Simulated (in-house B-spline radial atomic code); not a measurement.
Ionisation energies with and without relativity, with size and susceptibility from the Dirac run. Dirac energy differences include first-order Breit, QED and recoil terms. NIST's values go from ground level to ground level; the uncertainty of those that are theory runs from under 0.1 % in few-electron ions to several per cent in heavy many-electron ones. Computed with a radial B-spline atomic code at the basis-set limit: non-relativistic Hartree-Fock and Dirac-Hartree-Fock, averages of the configuration (point nuclei without relativity, finite nuclei with it).

| ion | configuration | configuration after | ionisation non-relativistic (eV) | ionisation Dirac Breit and QED (eV) | tabulated value (eV) | radius at density 0.001 (bohr) | diamagnetic susceptibility (10⁻⁶ cm³/mol) |
| --- | --- | --- | --- | --- | --- | --- | --- |
| N4+ | [He] 2s1 | 1s2 | 97.71 | 97.76 | 97.8901 | 2.147 | -1.1316 |
| Ga4+ | [Ar] 3d9 | [Ar] 3d8 | 86.44 | 85.86 | 86.01 | 2.33 | -8.3872 |
| Se4+ | [Ar] 3d10 4s2 | [Ar] 3d10 4s1 | 64.64 | 65.56 | 68.3 | 2.966 | -11.174 |
| Pd4+ | [Kr] 4d6 | [Kr] 4d5 | ? | ? | ? | ? | ? |
| Hf4+ | [Xe] 4f14 | [Xe] 4f13 | 72.89 | 65.52 | 68.37 | 2.874 | -22.629 |
| W4+ | [Xe] 4f14 5d2 | [Xe] 4f14 5d1 | 50.36 | 49.06 | 51.6 | 3.147 | -24.647 |
| Cm4+ | [Rn] 5f6 | [Rn] 5f5 | ? | ? | ? | ? | ? |
| Bk4+ | [Rn] 5f7 | [Rn] 5f6 | 62.49 | 52.86 | 56 | 3.255 | -36.214 |

Q: Fill in the row of Pd4+.

A: ionisation non-relativistic (eV): 64.75; ionisation Dirac Breit and QED (eV): 64.01; tabulated value (eV): 61; radius at density 0.001 (bohr): 2.917; diamagnetic susceptibility (10⁻⁶ cm³/mol): -18.134.

Q: Fill in the row of Cm4+.

A: ionisation non-relativistic (eV): 60.57; ionisation Dirac Breit and QED (eV): 51.33; tabulated value (eV): 51; radius at density 0.001 (bohr): 3.29; diamagnetic susceptibility (10⁻⁶ cm³/mol): -36.553.

Timing: 32 timed runs behind this needed 0.01 to 2.3 s of wall time each (median 0.21 s), on one thread (processor not recorded).
